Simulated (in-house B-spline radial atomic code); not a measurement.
## BSE on G0W0@HF excitations of Ra2+

Method: BSE on G0W0@HF. Computed with an all-electron radial atomic-structure program (B-spline basis): linear response of the closed shell [Xe] 4f14 5d10 6s2 6p6 with a statically screened interaction on G0W0 levels; scalar-relativistic (spin-free one-electron X2C), finite nucleus, no spin-orbit coupling, no double excitations, S, P, D and F terms only; shells from n = 4 respond. Only terms of natural parity with L up to 3 were computed.

Spin-orbit coupling is strong here, so these LS terms don't match observed levels.

Command:
```bash
python run_td.py task.json out
```
Settings (radii: box in bohr, nucleus in fm):
```
Z                        88
electrons                86
configuration            [Xe] 4f14 5d10 6s2 6p6
hamiltonian              x2c
method                   bse
box_radius               29.48
rms_radius               5.7211
intervals                72
```

Cost of the run: 11 s on 1 thread of Intel(R) Xeon(R) Platinum 8559C (Emerald Rapids), on a shared host.

The lowest states, in the order of their Tamm-Dancoff energies; the method's threshold (minus the highest G0W0 level) is 34.41 eV. Labels give the largest channel, * marks a mixed state, and oscillator strengths are full-response dipole values. Energies in eV:

```tsv
state	full response	Tamm-Dancoff	oscillator strength
6p → 6d 3P*	16.745	16.785	-
6p → 6d 3F	17.417	17.478	-
6p → 7s 3P*	17.753	17.760	-
6p → 7s 1P	17.913	17.928	0.488
6p → 6d 1F	18.490	18.509	-
6p → 6d 1P	20.785	21.225	4.64
6p → 7p 3S	21.229	21.242	-
6p → 7p 3D	?	?	-
6p → 7p 1D	21.933	21.937	-
6p → 5f 3D	22.577	22.600	-
6p → 7p 1S	22.687	22.776	-
6p → 5f 1D	25.129	25.272	-
6p → 8s 3P	25.689	25.693	-
6p → 8s 1P	25.866	25.871	0.2
6p → 7d 3P	26.093	26.096	-
6p → 7d 3F	?	?	-
```

Task: Where does 6p → 7p 3D lie?

Result: At 21.726 eV in full response, 21.735 eV in Tamm-Dancoff.

Task: Where does 6p → 7d 3F lie?

Result: At 26.157 eV in full response, 26.166 eV in Tamm-Dancoff.

Task: How large is the singlet-triplet splitting of 6p → 7s (P terms) in Tamm-Dancoff?

Result: 0.168 eV, from the unrounded values.

Task: What polarisabilities and dispersion coefficient does the method give?

Result: Dipole 12.73 bohr³, quadrupole 61.09 bohr⁵, C6 112.8 hartree·bohr⁶ for two such species.
